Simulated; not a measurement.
Consider the substitution at a C–C bond: `CC(F)C=[Se]` + CH₃NH₂ → `CNC(C)F` + `C=[Se]`.

Calculated with an electronic-structure code (gas phase, PBE0-D4/def2-TZVP geometries, no zero-point term in ΔE). CCSD(T)/CBS is the MP2 limit (def2-TZVPP, def2-QZVPP) plus CCSD(T) − MP2 in def2-TZVPP, frozen cores. DFT in def2-TZVPP. For Se outer-core shells are correlated without core-valence functions, which leaves a few kJ/mol of doubt a bond. Scalar relativity is left out up to krypton. One conformer a species, not always the lowest.

Question: Is it downhill or uphill in electronic energy at CCSD(T)/CBS, and by how much? (Estimate.)

Answer: the program gave: Downhill: ΔE = -3.8 kJ/mol.

Question: What do these levels give: r2SCAN-D4, PBE0-D4, ωB97X-V, PBE, r2SCAN, PBE0, SCS-MP2/def2-TZVPP, CCSD/def2-TZVPP, CCSD(T)/def2-TZVPP, HF/def2-QZVPP, MP2/CBS(def2), CCSD/CBS(def2)? (Best estimate.)

Answer: The calculation gave: r2SCAN-D4 -1.9, PBE0-D4 -1.2, ωB97X-V -7.1, PBE -2.1, r2SCAN -2.0, PBE0 -2.1, SCS-MP2/def2-TZVPP -3.2, CCSD/def2-TZVPP -6.1, CCSD(T)/def2-TZVPP -5.9, HF/def2-QZVPP -8.7, MP2/CBS(def2) 1.8, CCSD/CBS(def2) -4.0 kJ/mol.

Largest T1 diagnostic among the species: 0.015.

In def2-TZVPP, CCSD(T) changes the Hartree–Fock value by +3.0 kJ/mol (the triples alone add +0.2 kJ/mol) and MP2 changes it by +8.6 kJ/mol.

Wall times of runs on species here (4 to 13 atoms): PBE0-D4/def2-TZVPP single point (4 runs), 0.55 to 2.8 s each; CCSD(T)/def2-TZVPP single point (4 runs), 3 s to 4.2 min each. They ran on 2 to 4 threads of Arm Neoverse V1 or Arm Neoverse V2 (where recorded). Some hosts were shared, so the times are rough. The program was a development build.
